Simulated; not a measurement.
Species: CsCl (charge 0, singlet). 
Structure (B3LYP-D3(BJ)/def2-TZVP minimum search):
SMILES: [Cl-].[Cs+]
```xyz
2

Cs     0.0000     0.0000    -0.6988
Cl     0.0000     0.0000     2.2608
```

Basis-set convergence of Hartree-Fock and CCSD correlation energies (hartree) with the program. Valence correlation only, unless marked. No spin-orbit coupling. The frozen core is the preceding noble-gas configuration, with the filled d and f shells of earlier blocks. The outer core of K, Ca and their heavier congeners is not correlated, a term that matters for these elements. Past Kr the def2 sets carry scalar-relativistic core potentials.

```tsv
basis	functions	E(HF)	E(corr, CCSD)
def2-SVP	42	-479.29282	-0.14854
def2-TZVPP	78	-479.45339	-0.21577
def2-QZVPP	132	-479.46830	-0.23769
```

Extrapolating the two largest sets (X = 3 and 4) as X^-3: E(corr) = (64·(-0.23769) - 27·(-0.21577))/37 = -0.2537 Eh, an estimate of the basis-set limit. The largest set recovers 93.7 % of it, the smallest 58.6 %.
